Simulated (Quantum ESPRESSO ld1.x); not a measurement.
Task: Pu LXX, configuration [Ar] 3d7. Calculated with ld1.x of Quantum ESPRESSO 7.5: Dirac Kohn-Sham, relativistic LDA (MacDonald-Vosko exchange, VWN5 correlation), spin-unpolarised, spherical densities, point nucleus; open shells fill j = l - 1/2 first. Some entries of the table are withheld. Estimate them.

orbital  occ.  eigenvalue (Ry)  r(max) (bohr)  <1/r> (bohr^-1)
1s1/2       2       -9273.2712         0.0078              (1)
2s1/2       2       -2038.6587          0.047              (2)
2p1/2       2       -1982.4369          0.034            32.26
2p3/2       4       -1671.3603          0.043            23.39
3s1/2       2        -758.5166            (3)            12.21
3p1/2       2              (4)          0.121              (5)
3p3/2       4              (6)          0.138              (7)
3d3/2       4        -623.3888          0.105            9.580
3d5/2       3        -607.0970          0.109            9.110

Result: 
(1) 1s1/2 <1/r> (bohr^-1): 127.3
(2) 2s1/2 <1/r> (bohr^-1): 32.45
(3) 3s1/2 r(max) (bohr): 0.131
(4) 3p1/2 eigenvalue (Ry): -735.0093
(5) 3p1/2 <1/r> (bohr^-1): 12.08
(6) 3p3/2 eigenvalue (Ry): -656.9632
(7) 3p3/2 <1/r> (bohr^-1): 9.708

Run time: the run behind this took 0.86 s of wall time on one thread (processor not recorded).
